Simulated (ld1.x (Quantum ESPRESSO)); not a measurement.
# niobium: TM semilocal pseudisation with PBE, scalar-relativistic reference atom.

- Element: niobium
- Generator: ld1.x (Quantum ESPRESSO) 7.5
- Type: norm-conserving Troullier–Martins (semilocal form)
- Functional: PBE
- Relativity: scalar-relativistic
- Frozen core: [Ar] 3d10
- Valence charge: 13
- Reference configuration: 4s2 4p6 4d4 5s1 5p0
- Partial waves: 4s (bound): rc 2.00 bohr; 4d (bound): rc 1.65 bohr; 4p (bound): rc 1.65 bohr
- Local potential: the p channel
- Core correction: Bessel-smoothed model core inside 1.70 bohr

Occupied shells without a wave of their own: 5s. They enter only through the test configuration that unscreens the potential, and ld1.x also counts them in the model core charge.

Calculated quality:

```
Cutoffs needed           : 45 Ry and 70 Ry (the cutoffs (Ry, on a coarse ladder) from which the occupation-weighted sum of valence levels, in a spherical-Bessel basis at the reference potential, stays within 10 and 1 mRy of its value at 400 Ry)
Ghost test               : no extra level below or beside the all-electron valence levels (s, d, p tested); the semilocal form is local in each channel, so this says nothing of the separable form that plane-wave codes build from it (spherical-Bessel basis up to 400 Ry, 20 bohr box)
Largest excitation error : -5014 meV (all-electron minus pseudo) for 4s2 4p6 4d1 5s0 5p0, out of 7 test configurations
```

The potential misses its own reference levels by up to 1.3 eV, so it is not fit for use. ld1.x takes every shell without a wave as core, so the model core holds the 5s electrons as well and exchange and correlation see them twice. This cancels in the reference configuration, but the file is broken for other ones, and its errors say nothing about a proper core correction.

Generation and tests took about 1.4 s on one core of a shared server CPU.
